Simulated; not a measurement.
`F[Si](Cl)(Cl)[GeH3]` + `F[SiH]1CN1` → `F[SiH]1C[N]1[GeH3]` + `F[SiH](Cl)Cl`  (cleavage of the Ge–Si bond)

Computed with an electronic-structure code on PBE0-D4/def2-TZVP structures; ΔE is electronic, products minus reactants. CCSD(T)/CBS is the MP2 limit (def2-TZVPP, def2-QZVPP) plus CCSD(T) − MP2 in def2-TZVPP, frozen cores. Functionals use def2-TZVPP. B3LYP here is the variant with VWN-RPA as its local correlation; programs differ in this. For Ge outer-core shells are correlated without core-valence functions, which leaves a few kJ/mol of doubt a bond. Scalar relativity is left out up to krypton.

`F[Si](Cl)(Cl)[GeH3]`:

```xyz
8

F     0.154   -2.225   -0.437
Si   -0.323   -0.746   -0.764
Cl    0.441   -0.261   -2.590
Cl   -2.356   -0.788   -0.893
Ge    0.408    0.764    0.910
H     1.941    0.748    0.969
H    -0.177    0.339    2.263
H    -0.087    2.168    0.542
```

`F[SiH]1CN1`:

Z-matrix (Å, degrees):
```
Si
C 1 1.818
N 1 1.674 2 51.1
F 1 1.594 2 118.8 3 109.6
H 1 1.471 2 129.4 3 -99.7
H 2 1.091 1 116.4 3 -106.3
H 2 1.088 1 126.3 3 99.7
H 3 1.005 1 139.6 2 114.0
```

`F[SiH]1C[N]1[GeH3]`:

Z-matrix (Å, degrees):
```
Si
C 1 1.817
N 1 1.665 2 51.2
F 1 1.591 2 121.8 3 -105.4
H 1 1.472 2 126.6 3 104.3
H 2 1.091 1 120.3 3 102.9
H 2 1.091 1 122.8 3 -102.3
Ge 3 1.823 1 160.6 2 174.5
H 8 1.535 3 107.2 1 2.9
H 8 1.540 3 109.7 1 123.3
H 8 1.541 3 109.0 1 -117.4
```

`F[SiH](Cl)Cl`:

```xyz
5

F     0.301   -0.241    1.573
Si    0.103   -0.049    0.016
Cl   -0.148    1.925   -0.355
Cl   -1.544   -1.081   -0.549
H     1.288   -0.554   -0.685
```

Problem. Is it downhill or uphill in electronic energy at CCSD(T)/CBS, and by how much? (An estimate is asked.)

Solution. Computed: Downhill: ΔE = -12.5 kJ/mol.

Problem. What do these levels give: B3LYP-D4, B2PLYP, MP2/def2-TZVPP, CCSD/def2-TZVPP, HF/def2-QZVPP, HF/CBS(def2)? (Best estimate.)

Solution. The program gave: B3LYP-D4 -7.4, B2PLYP -15.3, MP2/def2-TZVPP -23.6, CCSD/def2-TZVPP -19.5, HF/def2-QZVPP -34.3, HF/CBS(def2) -34.5 kJ/mol.

Largest T1 diagnostic among the species: 0.012.

From PBE to PBE0 (25 % exact exchange), in def2-TZVPP and without D4, ΔE moves by −6.4 kJ/mol. In def2-TZVPP, CCSD(T) changes the Hartree–Fock value by +15.1 kJ/mol (the triples alone add +1.3 kJ/mol) and MP2 changes it by +9.6 kJ/mol.

Wall times of runs on species here (5 to 11 atoms): PBE0-D4/def2-TZVPP single point (4 runs), 1.9 to 3.6 s each; B3LYP-D4/def2-TZVPP single point (4 runs), 2.8 to 6 s each; MP2/def2-QZVPP single point (4 runs), 8 to 20 s each; PBE0-D4/def2-TZVP relaxation (4 runs), 12 to 30 s each; PBE0-D4/def2-TZVP vibrational analysis (3 runs), 53 s to 2.1 min each; CCSD(T)/def2-TZVPP single point (4 runs), 21 s to 3.1 min each. They ran on 2 to 4 threads of AMD EPYC 9R14 or Arm Neoverse V2 (where recorded). Some hosts were shared, so the times are rough. The program was a development build.
